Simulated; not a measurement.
The numbers below are computed, except where a source is named.
N, 7 electrons, occupied as [He] 2s2 2p3.

Code: a radial shooting solver on a logarithmic mesh with Libxc functionals. Model: non-relativistic Kohn-Sham, exchange-only LDA, spin-polarised, spherical densities, point nucleus; open shells are filled with parallel spins first.

Energy parts (eV):
| part | energy |
|---|---|
| total | -1461.504 |
| kinetic | 1461.504 |
| electron-nucleus | -3468.257 |
| Hartree | 704.077 |
| exchange | -158.828 |

Orbitals (lengths in bohr, moments of r in powers of bohr; <r^-3> diverges for s and p1/2; r(90%) holds 90 % of the orbital's charge):
orbital  occ.  eigenvalue (eV)  <r^-3>    <r^4>    <r^2>  r(90%)
1s up       1        -379.0060       -  0.01401  0.07290   0.416
1s down     1        -377.0014       -  0.01363  0.07204   0.414
2s up       1         -18.6896       -    8.845    2.110    2.12
2s down     1         -13.1170       -    12.23    2.408    2.28
2p up       3          -7.5184   3.243    19.67    2.753    2.52
2p down     0          -2.3750   2.485    71.51    4.615    3.31

The highest occupied level is 2p up at -7.518 eV. The spin density at the nucleus is -0.0519 e/bohr^3 (1s -0.6668, 2s 0.6149), a Fermi contact field of -2.72 T. Spin moment in Bohr magnetons: 3. Virial ratio -V/T = 2.00000. The density falls to 0.001 e/bohr^3 at r = 3.45 bohr.

Run time: the calculation behind this needed 0.09 s of wall time on one thread (processor not recorded).
